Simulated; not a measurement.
`FB(F)[Si](F)(F)F` + `CCO` → `CCOB(F)F` + `F[SiH](F)F`  (cleavage of the B–Si bond)

Computed with an electronic-structure code on PBE0-D4/def2-TZVP structures; ΔE is electronic, products minus reactants. CCSD(T)/CBS adds triple-zeta CCSD(T) − MP2 to the extrapolated MP2 energy (def2 sets, frozen cores). DFT in def2-TZVPP. B3LYP here is the variant with VWN-RPA as its local correlation; programs differ in this. HSE06 is defined as in plane-wave codes. One conformer a species, not always the lowest.

```csv
level,ΔE (kJ/mol)
PBE-D4,-150.6
B3LYP-D4,-167.5
HSE06-D4,-161.0
ωB97M-V,-171.3
HSE06,-161.2
BHLYP,-180.0
CAM-B3LYP,-173.3
HF/def2-QZVPP,-191.1
```

(1) What does CCSD(T)/CBS give? (Best estimate.)

Largest T1 diagnostic among the species: 0.013.

Answers

(1) The program gave: -170.8 kJ/mol. The listed levels differ from it by 20.2, 3.3, 9.8, -0.5, 9.6, -9.2, -2.5, -20.3 kJ/mol.

From PBE to PBE0 (25 % exact exchange), in def2-TZVPP and without D4, ΔE moves by −10.3 kJ/mol. At CCSD(T), def2-SVP lies −21.9 kJ/mol from the extrapolated value and def2-TZVPP −1.6 kJ/mol.

CCSD(T)/CBS has its own doubt, a few kJ/mol and more with outer-core shells, so smaller differences from it don't rank the levels.

Wall times of runs on species here (5 to 11 atoms): PBE-D4/def2-TZVPP single point (4 runs), 1.2 to 4 s each; PBE0-D4/def2-TZVP vibrational analysis (4 runs), 37 s to 4.2 min each. They ran on 2 to 4 threads of Arm Neoverse N1 or Intel Xeon 6975P-C (where recorded). Some hosts were shared, and the program was a development build.
